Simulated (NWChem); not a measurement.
```json
[
 {"": "A", "SMILES": "[CH3][CdH]", "formula": "CH4Cd", "geometry optimised at": "PBE0/def2-SVP"},
 {"": "B", "SMILES": "[Cl][Be][I]", "formula": "BeICl", "geometry optimised at": "PBE0/def2-SVP"},
 {"": "C", "SMILES": "[CH3][Ge][F]", "formula": "CH3FGe, singlet", "geometry optimised at": "PBE0/def2-SVP"},
 {"": "D", "SMILES": "[OH][Ca][F]", "formula": "CaHOF", "geometry optimised at": "PBE-D3(BJ)/def2-SVP"}
]
```

Q: Rank by lowest singlet excitation energy, lowest first, as NWChem gives it at B3LYP/def2-SVPD, full TDDFT; def2 core potentials past Kr. Flexible species stand in one conformer each, which need not be the lowest.

A: C (3.11 eV), D (4.56 eV), A (5.39 eV), B (5.85 eV)
